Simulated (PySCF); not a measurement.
Compound: C7H10.
Atom-mapped SMILES: `[CH2:1]=[C:2]([CH3:3])[C:4]1=[CH:5][CH2:6][CH2:7]1` (hydrogens: H8, H9 on C1; H10, H11, H12 on C3; H13 on C5; H14, H15 on C6; H16, H17 on C7)

Computed geometry: GFN2-xTB, gas phase.

Task: Give the optimised bond lengths and angles.

Result: 
```
                  bond  length (pm)
                 C1=C2        133.3
                 C2–C3        150.1
                 C2–C4        144.4
                 C4=C5        134.2
                 C5–C6        150.0
                 C6–C7        154.9
                 C4–C7        151.2
                 C1–H8        107.7
                 C1–H9        107.6
C3–H10, C3–H11, C3–H12        108.8
                C5–H13        107.5
        C6–H14, C6–H15        109.0
        C7–H16, C7–H17        108.9
```

Bonds in one row agree within 1 pm and their mean is given. A selection of angles:
```
     angle  degrees
  C2–C1–H8    121.8
  C2–C1–H9    121.7
  H8–C1–H9    116.5
  C1–C2–C3    122.5
  C1–C2–C4    121.4
  C3–C2–C4    116.1
 C2–C3–H10    110.0
 C2–C3–H12    111.0
H10–C3–H11    107.8
H10–C3–H12    109.0
  C2–C4–C5    135.0
  C2–C4–C7    131.5
  C5–C4–C7     93.6
  C4–C5–C6     94.3
 C4–C5–H13    134.7
 C6–C5–H13    131.0
  C5–C6–C7     86.1
 C5–C6–H14    115.3
 C7–C6–H14    114.9
H14–C6–H15    109.0
 C6–C7–H16    114.8
  C4–C7–C6     86.0
 C4–C7–H16    115.2
H16–C7–H17    109.4
```

Dihedral angles: C1–C2–C4–C5 180° (antiperiplanar); C2–C4–C5–C6 180° (antiperiplanar); C4–C5–C6–C7 0° (synperiplanar); C5–C6–C7–C4 0° (synperiplanar); C2–C4–C7–C6 180° (antiperiplanar).

The 4-membered ring C4–C5–C6–C7 has internal angles of 86.0° to 94.3° (sum 360°, against 360° for a flat polygon); it is planar, 0.00 Å rms from its mean plane, widest ring torsion 0°. The C–C distances run from 1.333 Å (C1=C2, drawn double) to 1.549 Å (C6–C7, drawn single), a spread of 0.216 Å. The 7 heavy atoms lie in one plane (0.001 Å rms). Of the pairs four or more bonds apart, C7···H9 is among the closest relative to their van der Waals radii: 2.82 Å, 97 % of the sum of Bondi's values.

Point group: Cs (tolerance 0.08 Å). No GFN2-xTB frequencies stand behind this structure, so it isn't proved a minimum. The numbers are those of one conformer.

Cost: the TDDFT B3LYP/def2-SVPD run behind this (17 atoms in its input) needed 43 s (wall time) on one thread (processor not recorded).
